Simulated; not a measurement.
Isolated molecules relaxed with PBE0-D4/def2-TZVP; ΔE leaves out vibrations. CBS: MP2 limit from def2 TZ/QZ plus the TZ coupled-cluster correction, frozen cores. This one scheme is used for every species. DFT in def2-TZVPP. Scalar relativity is left out up to krypton. Each species was taken in one conformer, which may not be the lowest.

Consider the ligand exchange at a Zn–N bond: `[CH3][Zn][N]([SiH3])[SiH3]` + CH₃OH → `C[O][Zn][CH3]` + `[SiH3]N[SiH3]`.

| level | ΔE (eV) |
| --- | --- |
| BHLYP-D4 | 0.11 |
| MP2/def2-QZVPP | 0.16 |

(1) What does CCSD(T)/CBS give? (Estimate.)

Largest T1 diagnostic among the species: 0.015.

Results:

(1) The program gave: +0.14 eV. The listed levels differ from it by -0.03, 0.02 eV.

In def2-TZVPP, CCSD(T) changes the Hartree–Fock value by +0.13 eV (the triples alone add +0.03 eV) and MP2 changes it by +0.14 eV. From PBE to PBE0 (25 % exact exchange), in def2-TZVPP and without D4, ΔE moves by +0.05 eV. At CCSD(T), def2-SVP lies +0.04 eV from the extrapolated value and def2-TZVPP +0.02 eV.

CCSD(T)/CBS has its own doubt, a few kJ/mol, so smaller differences from it don't rank the levels.

Wall times of runs on species here: PBE0-D4/def2-TZVP vibrational analysis (4 runs), 29 s to 2.8 min each. They ran on 2 threads of AMD EPYC 7R13 (where recorded), plus one NVIDIA H100 GPU for 2 of the runs. Some shared hosts and GPUs; development build.
